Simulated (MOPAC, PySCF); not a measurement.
The same groups moved round the core (styrene silyl+mercapto). All species are isolated molecules in the gas phase. One relaxed conformer stands for each flexible species; it need not be the lowest. Strings in code marks are SMILES.

Quantity: electronic energy of isomers of C8H10SSi relative to `C=C(S)c1cccc([SiH3])c1` (C–C–S–H torsion 11°, S–C–C–C torsion 39°), in kcal/mol. Semi-empirical values (MOPAC) are differences of heats of formation.

Level 1: B3LYP/3-21G // B3LYP-D3(BJ)/def2-SVP (PySCF)
Level 2: PBE/6-31G* // B3LYP-D3(BJ)/def2-SVP (PySCF)
Level 3: HF/STO-3G // B3LYP-D3(BJ)/def2-SVP (PySCF)
Level 4: AM1 // B3LYP-D3(BJ)/def2-SVP (MOPAC)

```
species                                                               level 1     level 2     level 3     level 4
--------------------------------------------------------------------  -------  ----------  ----------  ----------
`C=Cc1ccc([SiH3])c(S)c1` (C–C–C–C torsion 1°, C–C–S–H torsion -147°)    -0.44       -0.41  (withheld)  (withheld)
`C=Cc1c([SiH3])cccc1S` (C–C–C–C torsion -133°, C–C–S–H torsion 16°)      2.78  (withheld)        5.27        4.44
`C=Cc1cc([SiH3])cc(S)c1` (C–C–C–C torsion -180°, C–C–S–H torsion 1°)     0.13       -0.46       -1.54       -0.94
```

Task: Fill in the missing entries.

Result: 
- `C=Cc1ccc([SiH3])c(S)c1` (C–C–C–C torsion 1°, C–C–S–H torsion -147°), level 3: 0.27
- `C=Cc1ccc([SiH3])c(S)c1` (C–C–C–C torsion 1°, C–C–S–H torsion -147°), level 4: 0.73
- `C=Cc1c([SiH3])cccc1S` (C–C–C–C torsion -133°, C–C–S–H torsion 16°), level 2: 2.99
